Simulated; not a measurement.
# C2H9NSi: structure from calculated spectroscopic constants

These gas-phase data were calculated for one isomer of C2H9NSi at B3LYP-D3(BJ)/6-311G** (harmonic, unscaled wavenumbers; equilibrium rotational constants with average atomic masses):

```
rotational constants            : 9.534, 3.433, 2.865 GHz
all wavenumbers above 1500 cm⁻¹ : 3681, 3591, 3080, 3077, 3039, 3018, 3006, 2212, 2207, 1593, 1508, 1506
dipole moment                   : 1.34 D (PBE0/def2-TZVPD)
```

Candidates:

(1) `C[SiH](C)N`, a singlet
(2) `CC[SiH2]N`, a singlet

Assign the data to one candidate and say why.

Candidate (2). 2 modes lie between 2000 and 2380 cm⁻¹, one for each Si–H bond, while (1) has 1.

The same quantities for all candidates:

```
     rotational constants (GHz)                                             wavenumbers above 1500 cm⁻¹  dipole (D)  E above the lowest, B3LYP-D3(BJ)/6-311G** (kcal/mol)
(1)          5.703, 5.337, 3.24              3664, 3576, 3107, 3090, 3089, 3084, 3024, 3015, 2200, 1595        1.11                                                   0.0
(2)         9.534, 3.433, 2.865  3681, 3591, 3080, 3077, 3039, 3018, 3006, 2212, 2207, 1593, 1508, 1506        1.34                                                  12.7
```

Each candidate is one conformer. Programs: an electronic-structure code.

Cost: 6 timed runs behind this (inputs of 13 atoms) took 7.5 s to 2.3 min of wall time each (median 24 s), on 2 threads of Arm Neoverse V2. Launch command: `dft run input.yaml --threads 2 --pin off --max-ram 4350MiB --events-out events.jsonl --progress --plain --runs-dir runs`. The hosts were shared, so the times are rough. The program was a development build.
